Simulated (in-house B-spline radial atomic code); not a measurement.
## Removing one electron from Lr LXXII (Lr71+)

Closed shell [Ar] 3d10 4s2 (4p1/2)2. Computed with an all-electron radial atomic-structure program (B-spline basis): Koopmans values of Dirac-Hartree-Fock plus a diagonal self-energy, in second order or with its direct term screened (direct RPA, with the hole-particle interaction, or full time-dependent Hartree-Fock), linearised in energy; no-pair Dirac-Coulomb Hamiltonian, finite nucleus. Shifts add to the Koopmans value (the ΔSCF shift is orbital relaxation alone); the final value takes TDHF screening with Breit and QED.

The shells are closed in jj coupling only; the real ground state mixes other jj configurations.

Command:
```bash
python run_mb.py task.json out
```
Settings (nuclear radius in fm, box in bohr, cutoff in hartree; a minus after a letter marks j = l - 1/2):
```
basis_form          2
Z                   103
core_configuration  [Ar] 3d10 4s2 4p-2
rms_radius          5.94651
mass_number         266
speed_of_light      137.036
box_radius          1.994
lmax                7
intervals           55
virtual_cutoff      42436.0
```

Cost of the run: 33 s on 1 thread of Arm Neoverse N1, on a shared host.

Energies in eV:

| subshell | Koopmans | ΔSCF shift | second order | direct RPA | hole-particle | TDHF | Breit + QED | final |
| --- | --- | --- | --- | --- | --- | --- | --- | --- |
| 4p1/2 | 5937.05 | -0.607 | ? | ? | ? | ? | ? | ? |
| 4s1/2 | 6120.67 | -0.552 | 1.152 | 1.219 | 1.115 | 1.131 | -13.570 | 6108.23 |

**Question.** What does the self-energy do to 4p1/2?

**Answer.** It shifts the removal energy by 1.620 eV in second order, 1.566 with direct RPA, 1.582 with the hole-particle term and 1.607 with TDHF screening (quasi-particle weight 0.998); Breit and QED add -13.361 eV. The final value is 5925.30 eV, against 5920 ± 60 eV (NIST, tabulated theory).
